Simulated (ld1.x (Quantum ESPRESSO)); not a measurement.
Scattering properties, RRKJ potential for Tm (Z = 69)

- Element: Tm
- Generator: ld1.x (Quantum ESPRESSO) 7.5
- Type: norm-conserving RRKJ (Kleinman–Bylander form)
- Functional: PBE
- Relativity: scalar-relativistic
- Frozen core: [Kr] 4d10 4f12
- Valence charge: 11
- Reference configuration: 5s2 5p6 5d1 6s1.5 6p0.5
- Partial waves: 5p (bound): rc 1.50 bohr; 5d (bound): rc 2.60 bohr; 5s (bound): rc 1.40 bohr
- Local potential: the s channel
- Core correction: a·sin(br)/r model core inside 1.10 bohr

Occupied shells without a wave of their own: 6p, 6s. They enter only through the test configuration that unscreens the potential, and ld1.x also counts them in the model core charge.

The phase is arctan(r·u′/u) with u = r·R(r), unwrapped; energies in Ry, scanned from -6 to 5 Ry. A pole is an energy at which the radial function vanishes at the test radius. The pseudo phase is shifted by a multiple of π to meet the all-electron one at the reference energy, and phase errors are pseudo minus all-electron; the curves can meet again beyond the range given. Levels narrower than the energy grid can be missing from the lists of poles.

Question: For each channel, where are the poles, and over which energies does the pseudopotential scatter like the atom?

Answer:

```csv
channel,radius (bohr),reference energy (Ry),"poles, all-electron","poles, pseudo",unbroken range about the reference energy with phases within 0.05 rad,phase error 1 Ry above the reference energy (rad)
s,2.85,-4.29,"-4.26, 2.21","-4.26, 2.04",below -0.4,-0.000
p,2.85,-2.29,"-2.17, 3.66","-2.17, 3.61",the whole range,-0.000
d,2.85,-0.19,0.55,0.55,below 2.5,+0.002
```

ld1.x takes every shell without a wave as core, so the model core holds the 6p, 6s electrons as well and exchange and correlation see them twice. This cancels in the reference configuration, but the file is broken for other ones, and its errors say nothing about a proper core correction.

Phases in the d channel:

| E (Ry) | all-electron | pseudo |
| --- | --- | --- |
| -6.00 | 1.425 | 1.425 |
| -5.74 | 1.422 | 1.422 |
| -5.48 | 1.418 | 1.418 |
| -5.22 | 1.414 | 1.414 |
| -4.96 | 1.410 | 1.410 |
| -4.70 | 1.405 | 1.405 |
| -4.44 | 1.400 | 1.400 |
| -4.18 | 1.394 | 1.395 |
| -3.92 | 1.388 | 1.388 |
| -3.66 | 1.381 | 1.381 |
| -3.40 | 1.373 | 1.373 |
| -3.14 | 1.364 | 1.364 |
| -2.88 | 1.354 | 1.354 |
| -2.62 | 1.342 | 1.342 |
| -2.36 | 1.327 | 1.327 |
| -2.10 | 1.309 | 1.309 |
| -1.84 | 1.286 | 1.286 |
| -1.58 | 1.255 | 1.255 |
| -1.32 | 1.212 | 1.212 |
| -1.06 | 1.143 | 1.143 |
| -0.80 | 1.017 | 1.018 |
| -0.54 | 0.713 | 0.714 |
| -0.28 | -0.220 | -0.220 |
| -0.02 | -1.127 | -1.126 |
| 0.24 | -1.424 | -1.423 |
| 0.50 | -1.555 | -1.554 |
| 0.76 | -1.634 | -1.633 |
| 1.02 | -1.695 | -1.692 |
| 1.28 | -1.750 | -1.746 |
| 1.54 | -1.808 | -1.802 |
| 1.80 | -1.878 | -1.869 |
| 2.06 | -1.974 | -1.957 |
| 2.32 | -2.125 | -2.092 |
| 2.58 | -2.399 | -2.328 |
| 2.84 | -2.931 | -2.782 |
| 3.10 | -3.624 | -3.461 |
| 3.36 | -4.065 | -3.968 |
| 3.62 | -4.287 | -4.231 |
| 3.88 | -4.412 | -4.375 |
| 4.14 | -4.490 | -4.463 |
| 4.40 | -4.545 | -4.524 |
| 4.66 | -4.585 | -4.567 |
| 4.92 | -4.616 | -4.601 |

The calculation behind this took 2.6 s of wall time on one thread (processor not recorded).
